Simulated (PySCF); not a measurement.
# Basis-set dependence of population analyses: `COB(O)P`

Compound: CH6BO2P.
Bonds: C1–O2, O2–B3, B3–O4, B3–P5. Hydrogens: H6, H7, H8 on C1; H9 on O4; H10, H11 on P5.

PBE0 throughout (PySCF), one geometry, spherical d and f functions. Isolated species at its PBE0-D3(BJ)/def2-SVP geometry (one conformer only). Atoms taken as equivalent share a column and are averaged. The first 7 of 8 kinds of atom are listed.

Mulliken charges (e):

| basis | functions | C1 | O2 | B3 | O4 | P5 | H6/H7/H8 | H9 |
| --- | --- | --- | --- | --- | --- | --- | --- | --- |
| STO-3G | 35 | -0.125 | -0.264 | +0.203 | -0.315 | +0.175 | +0.089 | +0.224 |
| 6-31G | 61 | -0.245 | -0.550 | +0.473 | -0.613 | -0.068 | +0.188 | +0.392 |
| pcSseg-0 | 61 | -0.331 | -0.671 | +0.657 | -0.621 | -0.337 | +0.240 | +0.388 |
| 6-31G* | 86 | -0.290 | -0.419 | +0.426 | -0.584 | -0.217 | +0.186 | +0.424 |
| cc-pVDZ | 104 | +0.058 | -0.197 | +0.028 | -0.109 | -0.160 | +0.055 | +0.157 |
| def2-SVP | 104 | +0.102 | -0.265 | +0.036 | -0.137 | -0.110 | +0.054 | +0.191 |
| aug-cc-pVDZ | 173 | +1.013 | -0.493 | +0.662 | -0.531 | -1.007 | -0.204 | +0.209 |
| 6-311+G(2d,p) | 179 | -0.369 | -0.638 | +1.040 | -0.704 | -0.280 | +0.161 | +0.314 |
| def2-TZVP | 197 | -0.228 | -0.258 | +0.285 | -0.401 | -0.281 | +0.134 | +0.324 |
| cc-pVTZ | 238 | -0.111 | -0.182 | +0.127 | -0.238 | -0.164 | +0.095 | +0.211 |
| IGLO-III | 244 | -0.239 | -0.397 | +0.545 | -0.546 | +0.072 | +0.131 | +0.308 |

IAO charges (e):

```tsv
basis	functions	C1	O2	B3	O4	P5	H6/H7/H8	H9
STO-3G	35	-0.250	-0.261	+0.164	-0.363	+0.139	+0.133	+0.266
6-31G	61	-0.236	-0.385	+0.313	-0.521	-0.038	+0.154	+0.362
pcSseg-0	61	-0.218	-0.374	+0.294	-0.498	-0.065	+0.149	+0.356
6-31G*	86	-0.196	-0.402	+0.352	-0.535	+0.004	+0.141	+0.359
cc-pVDZ	104	-0.194	-0.396	+0.338	-0.531	-0.005	+0.140	+0.362
def2-SVP	104	-0.185	-0.393	+0.331	-0.527	+0.004	+0.137	+0.361
aug-cc-pVDZ	173	-0.202	-0.406	+0.349	-0.552	-0.011	+0.145	+0.372
6-311+G(2d,p)	179	-0.203	-0.410	+0.350	-0.555	+0.007	+0.146	+0.372
def2-TZVP	197	-0.201	-0.411	+0.355	-0.554	+0.007	+0.145	+0.371
cc-pVTZ	238	-0.202	-0.409	+0.356	-0.553	-0.003	+0.145	+0.371
IGLO-III	244	-0.203	-0.412	+0.353	-0.557	+0.011	+0.146	+0.373
```

Hirshfeld charges (e):

| basis | functions | C1 | O2 | B3 | O4 | P5 | H6/H7/H8 | H9 |
| --- | --- | --- | --- | --- | --- | --- | --- | --- |
| STO-3G | 35 | +0.049 | -0.161 | +0.112 | -0.174 | +0.056 | +0.020 | +0.146 |
| 6-31G | 61 | -0.007 | -0.195 | +0.168 | -0.250 | -0.038 | +0.048 | +0.187 |
| pcSseg-0 | 61 | -0.015 | -0.185 | +0.166 | -0.254 | -0.021 | +0.045 | +0.189 |
| 6-31G* | 86 | -0.010 | -0.182 | +0.174 | -0.245 | -0.041 | +0.044 | +0.184 |
| cc-pVDZ | 104 | -0.026 | -0.168 | +0.167 | -0.241 | -0.019 | +0.043 | +0.178 |
| def2-SVP | 104 | -0.027 | -0.176 | +0.174 | -0.250 | -0.013 | +0.044 | +0.181 |
| aug-cc-pVDZ | 173 | -0.037 | -0.187 | +0.190 | -0.257 | -0.007 | +0.047 | +0.175 |
| 6-311+G(2d,p) | 179 | -0.029 | -0.193 | +0.189 | -0.260 | -0.004 | +0.046 | +0.177 |
| def2-TZVP | 197 | -0.033 | -0.187 | +0.191 | -0.260 | -0.011 | +0.046 | +0.179 |
| cc-pVTZ | 238 | -0.034 | -0.182 | +0.191 | -0.256 | -0.014 | +0.046 | +0.177 |
| IGLO-III | 244 | -0.039 | -0.190 | +0.194 | -0.264 | +0.001 | +0.046 | +0.176 |

ESP-fitted charges (e):

| basis | functions | C1 | O2 | B3 | O4 | P5 | H6/H7/H8 | H9 |
| --- | --- | --- | --- | --- | --- | --- | --- | --- |
| STO-3G | 35 | -0.227 | -0.265 | +0.522 | -0.498 | -0.284 | +0.105 | +0.316 |
| 6-31G | 61 | +0.040 | -0.531 | +0.750 | -0.735 | -0.486 | +0.076 | +0.466 |
| pcSseg-0 | 61 | -0.065 | -0.530 | +0.819 | -0.738 | -0.562 | +0.106 | +0.456 |
| 6-31G* | 86 | -0.075 | -0.388 | +0.564 | -0.593 | -0.394 | +0.091 | +0.402 |
| cc-pVDZ | 104 | -0.053 | -0.375 | +0.512 | -0.548 | -0.339 | +0.083 | +0.378 |
| def2-SVP | 104 | -0.011 | -0.417 | +0.572 | -0.589 | -0.359 | +0.075 | +0.394 |
| aug-cc-pVDZ | 173 | -0.122 | -0.373 | +0.561 | -0.595 | -0.308 | +0.099 | +0.383 |
| 6-311+G(2d,p) | 179 | -0.139 | -0.377 | +0.562 | -0.617 | -0.305 | +0.105 | +0.399 |
| def2-TZVP | 197 | -0.126 | -0.375 | +0.567 | -0.612 | -0.309 | +0.100 | +0.396 |
| cc-pVTZ | 238 | -0.119 | -0.370 | +0.550 | -0.588 | -0.311 | +0.098 | +0.385 |
| IGLO-III | 244 | -0.118 | -0.374 | +0.549 | -0.602 | -0.288 | +0.098 | +0.389 |

Some averages cover members that differ in this geometry, most widely: H6/H7/H8, Mulliken in aug-cc-pVDZ -0.283 to -0.160; H6/H7/H8, ESP-fitted in 6-31G +0.060 to +0.093; H6/H7/H8, Mulliken in IGLO-III +0.114 to +0.145; H6/H7/H8, ESP-fitted in pcSseg-0 +0.091 to +0.122 e.

Problem. Which scheme is steadiest as the basis changes?

Solution. Largest range over the bases for any column: Hirshfeld 0.10 e, IAO 0.20 e, ESP-fitted 0.31 e, Mulliken 1.38 e. Hirshfeld charges move least and Mulliken charges most, counted in e. Without the minimal STO-3G basis the ranges are Hirshfeld 0.04, IAO 0.08, ESP-fitted 0.31, Mulliken 1.38 e.

Problem. How much do the charges still move between the two largest bases, cc-pVTZ and IGLO-III?

Solution. At most, over all atoms: Mulliken 0.417 e, IAO 0.013 e, Hirshfeld 0.015 e, ESP-fitted 0.023 e.

Problem. What do the same runs give for the total energy, the frontier levels and the dipole moment?

Solution. 
| basis | energy (Eh) | HOMO (eV) | LUMO (eV) | μ (D) |
| --- | --- | --- | --- | --- |
| STO-3G | -551.3825 | -3.89 | 4.87 | 1.84 |
| 6-31G | -557.9515 | -7.09 | 0.85 | 2.60 |
| pcSseg-0 | -557.1642 | -7.16 | 0.78 | 2.80 |
| 6-31G* | -558.0505 | -7.11 | 0.95 | 2.30 |
| cc-pVDZ | -558.0950 | -7.13 | 0.82 | 2.08 |
| def2-SVP | -557.8181 | -7.16 | 0.79 | 2.13 |
| aug-cc-pVDZ | -558.1142 | -7.33 | -0.24 | 1.98 |
| 6-311+G(2d,p) | -558.1642 | -7.35 | -0.05 | 2.01 |
| def2-TZVP | -558.1832 | -7.31 | 0.47 | 2.02 |
| cc-pVTZ | -558.1803 | -7.29 | 0.54 | 2.00 |
| IGLO-III | -558.1888 | -7.30 | 0.37 | 1.93 |

The dipole is fixed by the density alone, so its range of 0.96 D shows that the density itself changes with the basis, not only its division among atoms.

Run times: 11 timed runs behind this (inputs of 11 atoms) needed 2.5 to 22 s of wall time each (median 6.9 s), on one thread of Arm Neoverse V1 or Arm Neoverse V2. Among them: PBE0/STO-3G NMR shielding, 2.5 s; PBE0/6-31G NMR shielding, 4.8 s; PBE0/def2-SVP NMR shielding, 6.5 s; PBE0/6-311+G(2d,p) NMR shielding, 14 s; PBE0/def2-TZVP NMR shielding, 17 s; PBE0/cc-pVTZ NMR shielding, 22 s. The times give a sense of scale, and aren't a controlled comparison. The hosts were shared, so the times are rough.
